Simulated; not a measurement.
The numbers below are computed, except where a source is named.
Valence configurations of Fm+ (all share [Rn]). Code: a radial shooting solver on a logarithmic mesh with Libxc functionals. Model: Dirac Kohn-Sham, PBE, spin-unpolarised, spherical densities, point nucleus; open shells are shared between the two j in proportion to 2j + 1. Energies are relative to 5f12 7s1; eigenvalues in eV.

valence       E (eV)  e(5f5/2)  e(5f7/2)  e(6d3/2)  e(6d5/2)  e(7p1/2)
5f13          -0.152    -7.677    -5.826         -         -         -
5f12 7s1       0.000   -12.724   -10.765         -         -         -
5f12 6d1       3.373   -11.875    -9.919    -6.124    -5.562         -
5f11 7s2       4.145   -18.618   -16.549         -         -         -
5f12 7p1       4.390   -14.429   -12.466         -         -    -6.940
5f11 6d1 7s1   6.922   -17.331   -15.267    -8.082    -7.306         -
5f11 7s1 7p1   9.217   -20.290   -18.218         -         -    -7.856
5f11 6d1 7p1  11.749   -18.953   -16.886    -9.324    -8.490    -7.454
5f10 6d2 7s1  17.127   -21.985   -19.816    -9.410    -8.469         -
5f10 7s1 7p2  24.658   -28.226   -26.042         -         -    -9.490

NIST lists [Rn] 5f12 7s1 as the ground configuration; this level of theory puts 5f13 lower, by 0.152 eV. The energies are those of spherical spin-averaged densities, not of single terms.

Run times: 10 timed runs behind this took 0.3 to 0.47 s of wall time each (median 0.38 s), on one thread (processor not recorded).
